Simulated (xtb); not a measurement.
Intended: H4GeO4, charge +1, doublet, at a GFN2-xTB geometry (a state made from the parent by changing its charge; the spin is typed, not shown lowest), GFN2-xTB with ALPB(water) run with xtb.

Input for xtb:
```
$ xtb mol.xyz --gfn 2 --chrg 1 --uhf 1 --alpb water --json

# file mol.xyz
9

O     0.34695276    1.42081914   -0.88142621
Ge    0.00000000   -0.00000000    0.00000000
O    -1.09352922    0.42616389    1.24040058
O    -0.68291413   -1.18704843   -1.02007830
O     1.42949059   -0.65993459    0.66110393
H    -0.19639553    1.79994032
H    -0.86123764    0.81657735    2.09270052
H    -1.23581388   -1.92735190   -0.73892018
H     2.29344704   -0.68916578    0.23038125
```

What the program printed (banner, timings and long lists left out):

```
########################################################################
[ERROR] Program stopped due to fatal error
-2- reading geometry input 'mol.xyz' failed
-1- Error: Could not parse coordinates from xyz file
 --> mol.xyz:8:31
  |
8 | H    -0.19639553    1.79994032
  |                               ^ expected real value
  |
########################################################################
```

**Question.** Find the mistake and give the fix.

**Answer.** The z coordinate of atom 6 was lost. The program stops before any SCF cycle: `-1- Error: Could not parse coordinates from xyz file`. Mend: give three coordinates.
```diff
-H    -0.19639553    1.79994032
+H     -0.19639553     1.79994032    -1.58416159
```
The mended run converges to -19.87240 Eh.
